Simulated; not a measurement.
The numbers below are computed, except where a source is named.
Species: Pt II. Configuration: [Xe] 4f14 5d8 5f1 (not the ground configuration). Code: a radial shooting solver on a logarithmic mesh with Libxc functionals. Model: scalar-relativistic Kohn-Sham, PBE, spin-unpolarised, spherical densities, point nucleus.

Radial electron density D(r) = 4 pi r^2 rho(r):

r (bohr),D(r) (e/bohr)
0.002496,34.88
0.002952,42.77
0.003492,51.76
0.004131,61.68
0.004926,72.69
0.005827,83.19
0.006893,92.90
0.008154,100.8
0.009646,106.1
0.01141,107.9
0.0135,106.3
0.01597,102.2
0.01904,97.42
0.02252,95.58
0.02664,99.28
0.03152,109.7
0.03728,124.8
0.0441,139.1
0.05217,145.8
0.06172,140.9
0.07359,126.6
0.08705,114.8
0.103,114.7
0.1218,125.9
0.1441,134.9
0.1705,127.0
0.2017,102.4
0.2385,78.81
0.2844,73.37
0.3365,82.53
0.398,86.48
0.4708,74.26
0.557,52.66
0.6589,34.47
0.7794,24.93
0.922,20.80
1.099,17.18
1.301,12.83
1.538,8.455
1.82,4.978
2.153,2.637
2.547,1.241
3.013,0.5112
3.564,0.1926
4.249,0.08880
5.027,0.08493
5.946,0.1120
7.034,0.1381
8.321,0.1424
9.843,0.1122
11.64,0.06242
13.77,0.02471
16.42,0.006173
19.43,0.001015

D(r) has 5 maxima, at r = 0.0114, 0.0530, 0.146, 0.382, 7.87 bohr, and minima at 0.0222, 0.0951, 0.271, 4.64 bohr, inside which lie 1.89, 11.06, 29.96, 76.07 electrons.

The run behind this took 0.24 s (wall time) on one thread of Arm Neoverse N1. The host was shared, so the time is rough.
